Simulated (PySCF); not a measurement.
C3H9O3Si, SMILES O([Si](OC)OC)C (connectivity only; charge and spin as stated), charge +1, multiplicity 1. Atoms are numbered in the order given.

```xyz
16

C     -1.5779    -2.3261     0.0000
O     -1.2926    -0.9055     0.0000
Si     0.0000     0.0000     0.0000
O     -0.1378     1.5722     0.0000
C     -1.2255     2.5296     0.0000
O      1.4304    -0.6667     0.0000
C      2.8034    -0.2035     0.0000
H     -0.6474    -2.9091     0.0000
H     -2.1683    -2.5423     0.8990
H     -2.1683    -2.5423    -0.8990
H     -2.1957     2.0152     0.0000
H     -1.1176     3.1490     0.8990
H     -1.1176     3.1490    -0.8990
H      3.2859    -0.6067     0.8990
H      3.2859    -0.6067    -0.8990
H      2.8431     0.8939     0.0000
```
Charge +1, spin multiplicity 1.

The structure is a stationary point at B3LYP-D3(BJ)/def2-SVP. The spin state was assumed, not searched. The isomer is the one that the SMILES or the coordinates give; other isomers of the formula were not compared. Other conformers were not sampled.

Level of theory: PBE0/def2-TZVP run with PySCF.

ESP charges are fitted to the potential on shells at 1.4 to 2.0 van der Waals radii. Atomic charges (e):

| atom | meta-Löwdin | Mulliken | Löwdin | ESP fit | IAO |
|---|---|---|---|---|---|
| C1 | -0.11 | -0.22 | -0.27 | -0.34 | -0.21 |
| O2 | -0.57 | -0.24 | 0.15 | -0.30 | -0.61 |
| Si3 | 1.67 | 0.83 | 0.19 | 1.19 | 1.80 |
| O4 | -0.57 | -0.24 | 0.15 | -0.29 | -0.61 |
| C5 | -0.11 | -0.22 | -0.27 | -0.38 | -0.21 |
| O6 | -0.57 | -0.24 | 0.15 | -0.31 | -0.61 |
| C7 | -0.11 | -0.22 | -0.27 | -0.32 | -0.21 |
| H8 | 0.14 | 0.16 | 0.12 | 0.16 | 0.17 |
| H9 | 0.16 | 0.18 | 0.13 | 0.21 | 0.19 |
| H10 | 0.16 | 0.18 | 0.13 | 0.21 | 0.19 |
| H11 | 0.14 | 0.16 | 0.12 | 0.17 | 0.17 |
| H12 | 0.16 | 0.18 | 0.13 | 0.22 | 0.19 |
| H13 | 0.16 | 0.18 | 0.13 | 0.22 | 0.19 |
| H14 | 0.16 | 0.18 | 0.13 | 0.21 | 0.19 |
| H15 | 0.16 | 0.18 | 0.13 | 0.21 | 0.19 |
| H16 | 0.14 | 0.16 | 0.12 | 0.16 | 0.17 |

Computed Mayer and Wiberg (Löwdin basis) orders of the bonds:
```tsv
bond	Mayer	Wiberg
C1–O2	0.83	1.36
O2–Si3	1.48	1.82
Si3–O4	1.48	1.82
O4–C5	0.83	1.36
Si3–O6	1.48	1.82
O6–C7	0.83	1.36
C1–H8	0.96	0.94
C1–H9	0.96	0.93
C1–H10	0.96	0.93
C5–H11	0.96	0.94
C5–H12	0.96	0.93
C5–H13	0.96	0.93
C7–H14	0.96	0.93
C7–H15	0.96	0.93
C7–H16	0.96	0.94
```
